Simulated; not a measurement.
Calculated with an electronic-structure code (gas phase, PBE0-D4/def2-TZVP geometries, no zero-point term in ΔE). CCSD(T)/CBS adds triple-zeta CCSD(T) − MP2 to the extrapolated MP2 energy (def2 sets, frozen cores). Functionals use def2-TZVPP. For As outer-core shells are correlated without core-valence functions, which leaves a few kJ/mol of doubt a bond. Scalar relativity is left out up to krypton. Each species was taken in one conformer, which may not be the lowest.

Consider the redistribution: `B[AsH]N` + `CB(O)CO` → `BCB(C)O` + `N[AsH]O`.

Question: Is it downhill or uphill in electronic energy at CCSD(T)/CBS, and by how much? (Best estimate.)

Answer: the program gave: Downhill: ΔE = -115.8 kJ/mol.

Question: What do these levels give: ωB97M-V, B2PLYP, PBE0, HF/def2-TZVPP, HF/def2-QZVPP, CCSD/CBS(def2)? (Best estimate.)

Answer: Computed: ωB97M-V -121.9, B2PLYP -120.1, PBE0 -110.6, HF/def2-TZVPP -113.9, HF/def2-QZVPP -116.3, CCSD/CBS(def2) -114.7 kJ/mol.

Largest T1 diagnostic among the species: 0.014.

Wall times of runs on species here (7 to 13 atoms): PBE0-D4/def2-TZVPP single point (4 runs), 2.2 to 2.8 s each; CCSD(T)/def2-TZVPP single point (4 runs), 48 s to 3 min each. They ran on 2 to 4 threads of Arm Neoverse V1 or Arm Neoverse V2. The hosts were shared with other jobs. The program was a development build.
